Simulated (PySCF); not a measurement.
Work out the structure from these simulated measurements.

Formula: C6H12O.

* Polarisability: 77.2 au [wB97X-D/def2-SVPD]
* Dipole: 2.96 D [wB97X-D/def2-SVPD]
* 13C NMR: chemical shifts (computed TMS as zero) by class: 209.8 (1 C), 40.2 (1 C), 29.0 (1 C), 24.6 (1 C), 23.0 (1 C), 16.3 (1 C) ppm [GIAO HF/pcSseg-1]
* UV, strongest line: among the 10 lowest singlet transitions: S10 at 9.10 eV (136 nm, f = 0.069) [TDDFT wB97X-D/def2-SVPD]
* Rotational structure: rotational constants A, B, C: 7.576, 1.044, 0.944 GHz [PBE0-D3(BJ)/def2-SVP]
* NMR, other nuclei: isotropic shieldings of nuclei other than C and H, by class: -335 (1 O) ppm [GIAO HF/pcSseg-1]
* XPS: C1s 290.5, C1s 290.5, C1s 290.6, C1s 290.8, C1s 291.0, C1s 293.3, O1s 537.5 eV [ΔSCF SCAN, pcX-2 on the ionised atom, pcseg-1 elsewhere, spin-free X2C]
* Couplings: largest of the computed one-bond spin–spin couplings (means over like bonds): 13C–1H +133.9 (×3), 13C–1H +133.0 (×2), 13C–1H +131.7 (×3), 13C–1H +128.9 (×2), 13C–1H +127.1 (×2), 13C–13C +42.9, 13C–13C +41.6, 13C–13C +39.8 Hz [B3LYP/pcJ-1, spin–dipole term left out]
* UV, first state: lowest singlet excitation: 4.53 eV (274 nm, f = 0.000) [TDDFT wB97X-D/def2-SVPD]
* Triplet: lowest triplet excitation (Tamm–Dancoff): 3.99 eV [TDA wB97X-D/def2-SVPD]

The electronic properties come from PySCF, for the isolated species, density fitting. Levels stand in brackets. Isolated species at its PBE0-D3(BJ)/def2-SVP geometry (one conformer only). NMR values are class means; diastereotopic atoms form classes of their own.

Problem. Propose a structure and show how it fits.

Solution. Numbering: `[CH3:1][CH2:2][CH2:3][CH2:4][C:5]([CH3:6])=[O:7]`. Its formula, C6H12O, gives 1 degree of unsaturation: 0 rings and 1 π bond in the structure found. 6 carbons fall into 6 classes; from least to most shielded: ketone carbonyl carbon [C5] (209.8 ppm), sp3 carbon next to a carbonyl [C4] (40.2 ppm), methyl carbon next to a carbonyl [C6] (29.0 ppm), chain CH2 carbon [C3] (24.6 ppm), chain CH2 carbon [C2] (23.0 ppm), methyl carbon [C1] (16.3 ppm). The other shieldings belong to: -335 ppm, ketone oxygen [O7]. The couplings run between: +133.9 Hz, methyl carbon next to a carbonyl [C6] and its hydrogen (with 2 like pairs); +133.0 Hz, chain CH2 carbon [C3] and its hydrogen (with 1 like pair); +131.7 Hz, methyl carbon [C1] and its hydrogen (with 2 like pairs); +128.9 Hz, chain CH2 carbon [C2] and its hydrogen (with 1 like pair); +127.1 Hz, sp3 carbon next to a carbonyl [C4] and its hydrogen (with 1 like pair); +42.9 Hz, ketone carbonyl carbon [C5] and methyl carbon next to a carbonyl [C6]; +41.6 Hz, sp3 carbon next to a carbonyl [C4] and ketone carbonyl carbon [C5]; +39.8 Hz, chain CH2 carbon [C3] and sp3 carbon next to a carbonyl [C4]. The core levels belong to: C1s 290.5 eV, chain CH2 carbon [C3]; C1s 290.5 eV, methyl carbon [C1]; C1s 290.6 eV, chain CH2 carbon [C2]; C1s 290.8 eV, sp3 carbon next to a carbonyl [C4]; C1s 291.0 eV, methyl carbon next to a carbonyl [C6]; C1s 293.3 eV, ketone carbonyl carbon [C5]; O1s 537.5 eV, ketone oxygen [O7]. The hole state at 293.3 eV has ⟨S²⟩ = 0.85 against 0.75, so that value is less sure. The optimised geometry has point group Cs and is an asymmetric top. Structure: 2-hexanone (`CCCCC(C)=O`). Computed isomers that give other values at the same levels: `CO/C=C/C(C)C` (rotational constant A: 5.482 GHz; this holds for the one conformer computed); `CCCCCC=O` (rotational constant A: 9.836 GHz; this holds for the one conformer computed); `C=COCCCC` (13C chemical shifts (computed TMS as zero) by class: 160.5 (1 C), 88.6 (1 C), 61.1 (1 C), 31.2 (1 C), 19.1 (1 C), 16.0 (1 C) ppm). The assignments are read from this structure; whether some other isomer fits the data as well wasn't checked.

Shape of the structure used: `[CH3:1][CH2:2][CH2:3][CH2:4][C:5]([CH3:6])=[O:7]`: C1–C2–C3–C4 180°, C2–C3–C4–C5 180°, C3–C4–C5–C6 180°.

Cost: 8 timed runs behind this (inputs of 19 atoms) took 8.2 to 78 s of wall time each (median 58 s), on one thread of Arm Neoverse V2 (where recorded). For example: HF/pcSseg-1 NMR shielding (2 runs), 8.2 to 10 s each; PBE0-D3(BJ)/def2-SVP geometry optimisation (3 runs), 40 to 78 s each; B3LYP/pcJ-1 indirect spin-spin coupling, 63 s; TDDFT wB97X-D/def2-SVPD, 78 s. This isn't a like-for-like benchmark. Some hosts were shared with other jobs.
